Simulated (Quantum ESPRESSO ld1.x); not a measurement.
The zinc ion Zn4+, configuration [Ar] 3d8 (the NIST ground configuration). All-electron calculation, scalar-relativistic Kohn-Sham, LDA (Slater exchange, VWN5 correlation), spin-polarised, spherical densities, point nucleus; open shells are filled with parallel spins first. Program: ld1.x of Quantum ESPRESSO 7.5.

Unscreened Slater integrals over Kohn-Sham orbitals (hartree). They are taken over the spin-up orbitals.

\begin{tabular}{lr}
integral & value \\ \hline
F0(3d,3d) & 1.1966 \\
F2(3d,3d) & 0.56356 \\
F4(3d,3d) & 0.35254 \\
F0(3d,3p) & 1.2398 \\
F2(3d,3p) & 0.59153 \\
G1(3d,3p) & 0.72550 \\
G3(3d,3p) & 0.44447 \\
F0(3d,3s) & 1.2592 \\
G2(3d,3s) & 0.55303 \\
F0(3d,2p) & 1.6452 \\
F2(3d,2p) & 0.34095 \\
G1(3d,2p) & 0.26288 \\
G3(3d,2p) & 0.14960 \\
F0(3p,3p) & 1.2964 \\
F2(3p,3p) & 0.64838 \\
F0(3p,3s) & 1.3165 \\
G1(3p,3s) & 0.87088 \\
F0(3p,2p) & 1.7607 \\
F2(3p,2p) & 0.35870 \\
G0(3p,2p) & 0.13911 \\
G2(3p,2p) & 0.14688 \\
F0(3s,3s) & 1.3386 \\
F0(3s,2p) & 1.7825 \\
G1(3s,2p) & 0.14845 \\
F0(2p,2p) & 4.5988 \\
F2(2p,2p) & 2.1694 \\
\end{tabular}

Derived for the open shells (J is the average intra-shell exchange parameter used in DFT+U). 3d: Racah B = F2/49 - 5 F4/441 = 0.007504 hartree, C = 35 F4/441 = 0.02798 hartree, C/B = 3.73, F4/F2 = 0.626, J = (F2 + F4)/14 = 0.06544 hartree.

The calculation behind this took 0.79 s of wall time on one thread (processor not recorded).
